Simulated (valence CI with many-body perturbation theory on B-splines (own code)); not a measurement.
**Rf XC: electric-dipole lines**

Calculated by relativistic CI+MBPT: five valence electrons over a frozen Dirac-Fock core [Ne], a basis of 11 s, 11 p, 10 d, 8 f, 5 g, 2 h functions for each j, with the one-electron correlation potential Σ1 (screened to all orders), the two-electron term Σ2, the three-electron term Σ3, Breit, model QED; selected single and double excitations, second order for the rest, scaled by the run's own slope (own B-spline code, finite nucleus).

No measured spectrum was set against this ion. As an estimate, large intervals hold to a few tenths of a per cent, small ones and those within an open d or f shell to about a per cent. Among the levels kept, up to 3600 cm⁻¹ of a level comes from second order outside the variational space, and about a tenth of that is noise between levels of different J, which matters for small intervals.

Lines 101 to 150 of 574 in falling wavelength, among levels below 385.22 Ry, chosen from the strongest by gf and those to the six lowest levels. Wavelengths and rates use the calculated energies. Electric multipoles are in the length gauge, E1 and E2 with the static RPA response of the core. Weak lines are less certain than strong ones. Lines between different terms over intervals too small for the method are left out, as are lines whose strength nearly cancels. The highest levels of a list are the least certain.

Levels are named by their leading jj configuration (3d3/2^4 stands for four electrons in 3d with j = 3/2), which in mixed levels can hold well under half, so a name can repeat and another be missing. Letters in brackets count levels of one name in rising energy.

| λ vac (Å) | Upper | Lower | A (s⁻¹) | S (a.u.) with core polarisation | S without |
| --- | --- | --- | --- | --- | --- |
| 16.16 | (3s^2 3p3/2 3d3/2 3d5/2) J=3/2 [b] | (3s^2 3p3/2^2 3d3/2) J=3/2 [b] | 1.41e+12 | 1.17e-02 | 1.18e-02 |
| 16.16 | (3s 3p1/2 3p3/2^2 3d5/2) J=1/2 [c] | (3s 3p1/2 3p3/2^3) J=3/2 [b] | 1.12e+12 | 4.65e-03 | 4.69e-03 |
| 16.16 | (3s^2 3p1/2 3p3/2 3d5/2) J=5/2 [a] | (3s^2 3p1/2 3p3/2^2) J=3/2 | 4.44e+11 | 5.54e-03 | 5.59e-03 |
| 16.14 | (3s 3p1/2^2 3p3/2 3d5/2) J=5/2 | (3s 3p1/2^2 3p3/2^2) J=5/2 | 1.31e+12 | 1.63e-02 | 1.64e-02 |
| 16.14 | (3s^2 3p3/2 3d3/2 3d5/2) J=7/2 [b] | (3s^2 3p3/2^2 3d3/2) J=7/2 | 1.38e+12 | 2.30e-02 | 2.32e-02 |
| 16.13 | (3s 3p1/2^2 3d3/2 3d5/2) J=1/2 | (3s 3p1/2^2 3p3/2 3d3/2) J=1/2 [b] | 1.24e+12 | 5.16e-03 | 5.20e-03 |
| 16.13 | (3s 3p1/2 3p3/2^2 3d5/2) J=5/2 [a] | (3s 3p1/2 3p3/2^3) J=3/2 [a] | 3.84e+11 | 4.77e-03 | 4.81e-03 |
| 16.12 | (3s^2 3p1/2^2 3d5/2) J=5/2 | (3s^2 3p1/2^2 3p3/2) J=3/2 | 1.92e+12 | 2.38e-02 | 2.40e-02 |
| 16.11 | (3s^2 3p1/2 3d3/2 3d5/2) J=5/2 [a] | (3s^2 3p1/2 3p3/2 3d3/2) J=5/2 [a] | 5.01e+11 | 6.21e-03 | 6.26e-03 |
| 16.10 | (3s^2 3p1/2 3d3/2 3d5/2) J=3/2 [b] | (3s^2 3p1/2 3p3/2 3d3/2) J=3/2 [c] | 4.68e+11 | 3.86e-03 | 3.89e-03 |
| 16.09 | (3s^2 3p1/2 3p3/2 3d5/2) J=3/2 [b] | (3s^2 3p1/2 3p3/2^2) J=1/2 | 1.88e+12 | 1.55e-02 | 1.56e-02 |
| 16.07 | (3s^2 3p1/2 3d3/2 3d5/2) J=7/2 [a] | (3s^2 3p1/2 3p3/2 3d3/2) J=5/2 [a] | 1.58e+12 | 2.58e-02 | 2.60e-02 |
| 16.06 | (3s 3p1/2^2 3p3/2 3d5/2) J=3/2 [b] | (3s^2 3p1/2 3p3/2 3d3/2) J=1/2 [b] | 7.36e+11 | 6.02e-03 | 6.07e-03 |
| 16.06 | (3s^2 3p1/2 3d3/2 3d5/2) J=5/2 [b] | (3s^2 3p1/2 3p3/2 3d3/2) J=3/2 [b] | 1.63e+12 | 2.00e-02 | 2.02e-02 |
| 16.05 | (3s 3p1/2^2 3d3/2 3d5/2) J=7/2 [b] | (3s^2 3p1/2 3d3/2^2) J=5/2 | 6.96e+11 | 1.14e-02 | 1.14e-02 |
| 16.04 | (3s 3p1/2 3p3/2^2 3d5/2) J=1/2 [c] | (3s 3p1/2 3p3/2^3) J=1/2 | 1.31e+12 | 5.32e-03 | 5.36e-03 |
| 16.03 | (3s^2 3p1/2 3d3/2 3d5/2) J=9/2 | (3s^2 3p1/2 3p3/2 3d3/2) J=7/2 | 1.97e+12 | 4.00e-02 | 4.03e-02 |
| 16.02 | (3s^2 3p1/2 3p3/2 3d5/2) J=1/2 | (3s^2 3p1/2 3p3/2^2) J=1/2 | 2.33e+12 | 9.47e-03 | 9.55e-03 |
| 16.01 | (3s^2 3p1/2 3p3/2 3d5/2) J=5/2 [b] | (3s^2 3p1/2 3p3/2^2) J=5/2 | 6.61e+11 | 8.03e-03 | 8.10e-03 |
| 16.01 | (3s 3p1/2^2 3d3/2 3d5/2) J=7/2 [a] | (3s 3p1/2^2 3p3/2 3d3/2) J=5/2 [a] | 1.53e+12 | 2.47e-02 | 2.49e-02 |
| 16.00 | (3s^2 3p1/2 3d3/2 3d5/2) J=3/2 [a] | (3s^2 3p1/2 3p3/2 3d3/2) J=3/2 [b] | 9.99e+11 | 8.08e-03 | 8.15e-03 |
| 16.00 | (3s 3p1/2^2 3d5/2^2) J=7/2 | (3s 3p1/2^2 3p3/2 3d5/2) J=7/2 [b] | 8.34e+11 | 1.35e-02 | 1.36e-02 |
| 15.98 | (3s 3p1/2^2 3d5/2^2) J=5/2 | (3s 3p1/2^2 3p3/2 3d5/2) J=3/2 [a] | 4.10e+11 | 4.95e-03 | 4.99e-03 |
| 15.97 | (3s^2 3p3/2 3d3/2 3d5/2) J=3/2 [c] | (3s^2 3p3/2^2 3d3/2) J=3/2 [b] | 8.42e+11 | 6.77e-03 | 6.83e-03 |
| 15.96 | (3s 3p1/2^2 3p3/2 3d5/2) J=1/2 | (3s^2 3p1/2 3p3/2 3d3/2) J=1/2 [a] | 1.70e+12 | 6.84e-03 | 6.90e-03 |
| 15.95 | (3s^2 3p1/2 3d3/2 3d5/2) J=3/2 [a] | (3s^2 3p1/2 3p3/2 3d3/2) J=1/2 [b] | 4.81e+11 | 3.85e-03 | 3.89e-03 |
| 15.95 | (3s 3p1/2^2 3d3/2 3d5/2) J=5/2 [a] | (3s 3p1/2^2 3p3/2 3d3/2) J=3/2 [a] | 1.54e+12 | 1.85e-02 | 1.87e-02 |
| 15.95 | (3s^2 3p3/2 3d3/2 3d5/2) J=1/2 [b] | (3s^2 3p3/2^2 3d3/2) J=3/2 [b] | 1.83e+12 | 7.31e-03 | 7.38e-03 |
| 15.94 | (3s^2 3p1/2 3d3/2 3d5/2) J=3/2 [b] | (3s^2 3p1/2 3p3/2 3d3/2) J=1/2 [c] | 1.46e+12 | 1.16e-02 | 1.17e-02 |
| 15.93 | (3s 3p1/2^2 3p3/2 3d5/2) J=7/2 [a] | (3s 3p1/2^2 3p3/2^2) J=5/2 | 2.03e+12 | 3.23e-02 | 3.26e-02 |
| 15.92 | (3s 3p1/2 3p3/2^2 3d5/2) J=3/2 [a] | (3s 3p1/2 3p3/2^3) J=3/2 [a] | 1.77e+12 | 1.41e-02 | 1.42e-02 |
| 15.91 | (3s 3p1/2 3p3/2^2 3d5/2) J=3/2 [d] | (3s 3p1/2 3p3/2^3) J=3/2 [b] | 2.31e+12 | 1.84e-02 | 1.85e-02 |
| 15.90 | (3s 3p1/2^2 3d3/2 3d5/2) J=3/2 [b] | (3s 3p1/2^2 3p3/2 3d3/2) J=3/2 [b] | 9.63e+11 | 7.64e-03 | 7.71e-03 |
| 15.90 | (3s 3p1/2^2 3p3/2 3d5/2) J=3/2 [b] | (3s^2 3p1/2 3p3/2 3d3/2) J=1/2 [a] | 9.13e+11 | 7.24e-03 | 7.30e-03 |
| 15.89 | (3s^2 3p3/2 3d3/2 3d5/2) J=3/2 [b] | (3s^2 3p3/2^2 3d3/2) J=1/2 | 4.96e+11 | 3.92e-03 | 3.96e-03 |
| 15.88 | (3s 3p1/2 3p3/2^2 3d5/2) J=5/2 [d] | (3s 3p1/2 3p3/2^3) J=5/2 | 1.95e+12 | 2.32e-02 | 2.33e-02 |
| 15.88 | (3s 3p1/2 3p3/2^2 3d5/2) J=5/2 [b] | (3s 3p1/2 3p3/2^3) J=3/2 [a] | 1.76e+12 | 2.09e-02 | 2.10e-02 |
| 15.88 | (3s^2 3p1/2 3d3/2 3d5/2) J=5/2 [a] | (3s^2 3p1/2 3p3/2 3d3/2) J=3/2 [a] | 1.95e+12 | 2.31e-02 | 2.33e-02 |
| 15.87 | (3s^2 3p1/2 3p3/2 3d5/2) J=7/2 [b] | (3s^2 3p1/2 3p3/2^2) J=5/2 | 3.26e+12 | 5.15e-02 | 5.19e-02 |
| 15.87 | (3s^2 3p3/2 3d3/2 3d5/2) J=5/2 [d] | (3s^2 3p3/2^2 3d3/2) J=3/2 [b] | 1.79e+12 | 2.11e-02 | 2.13e-02 |
| 15.84 | (3s 3p1/2^2 3d3/2 3d5/2) J=9/2 | (3s 3p1/2^2 3p3/2 3d3/2) J=7/2 | 1.92e+12 | 3.76e-02 | 3.79e-02 |
| 15.84 | (3s^2 3p3/2^2 3d5/2) J=3/2 | (3s^2 3p3/2^3) J=3/2 | 3.21e+12 | 2.51e-02 | 2.54e-02 |
| 15.83 | (3s 3p1/2^2 3d5/2^2) J=5/2 | (3s 3p1/2^2 3p3/2 3d5/2) J=7/2 [a] | 3.81e+11 | 4.47e-03 | 4.51e-03 |
| 15.82 | (3s 3p1/2^2 3d3/2 3d5/2) J=3/2 [a] | (3s 3p1/2^2 3p3/2 3d3/2) J=1/2 [a] | 1.39e+12 | 1.09e-02 | 1.10e-02 |
| 15.82 | (3s^2 3p1/2 3d3/2 3d5/2) J=1/2 | (3s^2 3p1/2 3p3/2 3d3/2) J=1/2 [b] | 1.61e+12 | 6.28e-03 | 6.34e-03 |
| 15.82 | (3s^2 3p1/2 3d3/2 3d5/2) J=5/2 [b] | (3s^2 3p1/2 3p3/2 3d3/2) J=5/2 [a] | 4.27e+11 | 5.01e-03 | 5.05e-03 |
| 15.81 | (3s^2 3p1/2 3d5/2^2) J=1/2 | (3s^2 3p1/2 3p3/2 3d5/2) J=1/2 | 1.37e+12 | 5.35e-03 | 5.39e-03 |
| 15.80 | (3s^2 3p3/2 3d3/2 3d5/2) J=5/2 [c] | (3s^2 3p3/2^2 3d3/2) J=3/2 [a] | 2.51e+12 | 2.93e-02 | 2.96e-02 |
| 15.79 | (3s 3p1/2 3p3/2^2 3d5/2) J=7/2 [d] | (3s 3p1/2 3p3/2^3) J=5/2 | 5.97e+11 | 9.28e-03 | 9.36e-03 |
| 15.79 | (3s 3p1/2 3p3/2^2 3d5/2) J=3/2 [d] | (3s 3p1/2 3p3/2^3) J=1/2 | 5.59e+11 | 4.35e-03 | 4.39e-03 |

Time and hardware: a run of the calculation behind this needed 2.4 min of wall time on one thread of Arm Neoverse V2. The host was shared, so the time is rough.
